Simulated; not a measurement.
The structure below was handed to an optimiser as a first guess. [GeH2]+, multiplicity 4.

```xyz
3

Ge     0.0050     0.0094     0.7908
H     -0.0449    -1.1265    -0.3894
H      0.0400     1.1170    -0.4014
```
Charge +1, spin multiplicity 4.

### Question
What does the optimisation end at, by PBE/def2-TZVP, unrestricted?

### Answer
After 4 energy evaluations the energy has fallen by 3.16 kcal/mol and the intended bonds are there, in a shape that is bent, 78°. The end point (C2v): minimum.

Final distances Ge1–H2 1.761 Å, Ge1–H3 1.759 Å; angles at Ge1 78°.

At this level the state lies 78.3 kcal/mol above the end found at multiplicity 2. At the end point <S²> = 3.76. Bonds are judged by distance (1.2 times the sum of covalent radii, 1.32 for bridging hydrogen, 1.5 where pieces are held stiffly; atoms across a flat four-ring of two O, N, S or halogen bridges, and doubly bridged s-block atoms, are not joined).
